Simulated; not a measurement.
Species: Hs2+. Configuration: [Rn] 5f14 6d5.25 7s0.75 (fractional occupations, a model configuration).

Method: scalar-relativistic Kohn-Sham, BLYP, spin-unpolarised, spherical densities, finite nucleus; Fermi nuclear charge, rms radius 5.97 fm (estimated from 0.836 A^(1/3) + 0.57 fm); computed with a radial shooting solver on a logarithmic mesh with Libxc functionals.

Energy parts (eV):
part                       energy
total                 -1157181.33
kinetic                1486214.93
electron-nucleus      -3041334.24
Hartree                 415278.76
exchange-correlation    -17340.78

Orbitals (lengths in bohr, moments of r in powers of bohr; <r^-3> diverges for s and p1/2):
orbital,occ.,eigenvalue (eV),<r^2>,<r^-3>
1s,2,-174156.2,0.0001598,-
2s,2,-34838.68,0.002334,-
2p,6,-26849.74,0.002340,97460
3s,2,-9249.109,0.01511,-
3p,6,-7105.084,0.01764,25240
3d,10,-5698.480,0.01498,2338
4s,2,-2594.051,0.06771,-
4p,6,-1899.096,0.08397,7201
4d,10,-1363.342,0.09055,625.6
4f,14,-850.6119,0.08287,146.4
5s,2,-656.7759,0.2655,-
5p,6,-428.1649,0.3519,1992
5d,10,-236.9290,0.4595,150.1
6s,2,-123.3825,1.170,-
6p,6,-65.7575,1.860,356.1
5f,14,-61.6404,0.7537,23.41
7s,0.75,-23.5854,7.052,-
6d,5.25,-22.5878,4.168,14.16

The highest occupied level is 6d at -22.588 eV. Summed over all electrons, <r^2> = 61.47 bohr^2, which gives a Langevin (diamagnetic) susceptibility term of -48.7 x 10^-6 cm^3/mol.

Time and hardware: the calculation behind this took 0.22 s (wall time) on one thread (processor not recorded).
